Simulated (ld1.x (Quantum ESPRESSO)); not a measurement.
**Pseudopotential generation for Tc: ultrasoft, LDA (PZ), scalar-relativistic.**

```json
{
  "Element": "Tc",
  "Generator": "ld1.x (Quantum ESPRESSO) 7.5",
  "Type": "ultrasoft",
  "Functional": "LDA (PZ)",
  "Relativity": "scalar-relativistic",
  "Frozen core": "[Ar] 3d10",
  "Valence charge": "15",
  "Reference configuration": "4s2 4p6 4d5 5s1.75 5p0.25",
  "Partial waves": "4s (bound): rcut 1.65, rcutus 1.80 bohr; 5s (bound): rcut 1.65, rcutus 1.80 bohr; 4p (bound): rcut 1.55, rcutus 1.95 bohr; 5p (bound): rcut 1.55, rcutus 1.95 bohr; 4d (bound): rcut 1.75, rcutus 1.85 bohr; 4d channel at 0.05 Ry: rcut 1.75, rcutus 1.85 bohr",
  "Local potential": "all-electron potential smoothed inside 1.75 bohr (lloc = -1)",
  "Core correction": "a·sin(br)/r model core inside 1.40 bohr",
  "Augmentation charge": "PSQ, radius 1.60 bohr"
}
```

All-electron outer shells of the reference configuration (LDA (PZ), scalar-relativistic, ld1.x):

| shell | level (eV) | outermost node (bohr) | outermost maximum (bohr) |
| --- | --- | --- | --- |
| 3p | -415.98 | 0.16 | 0.36 |
| 3d | -250.57 | – | 0.31 |
| 4s | -73.77 | 0.50 | 0.95 |
| 4p | -45.78 | 0.51 | 1.03 |
| 4d | -7.17 | 0.50 | 1.27 |
| 5s | -5.52 | 1.28 | 2.72 |
| 5p | -1.73 | 1.45 | 3.63 |

What the tests gave:

```json
{
 "Largest excitation error": "-237 meV (all-electron minus pseudo) for 4s2 4p6 4d3 5s0 5p0, out of 7 test configurations",
 "Lowest eigenvalue of the overlap operator": "-1.57 (p channel); it is negative, so in a basis up to 400 Ry S is not positive definite and the file is unfit for use",
 "Density cutoff estimated by the generator": "196 Ry"
}
```

The ghost test of this file was not conclusive. Its overlap operator is not positive definite in a basis up to 400 Ry (lowest eigenvalue p -1.57), so the file is unfit for use: the generalised eigenproblem breaks down once the basis is large enough, and its test numbers describe a broken file.

Generation and tests took about 4.2 s on one core of a shared server CPU.
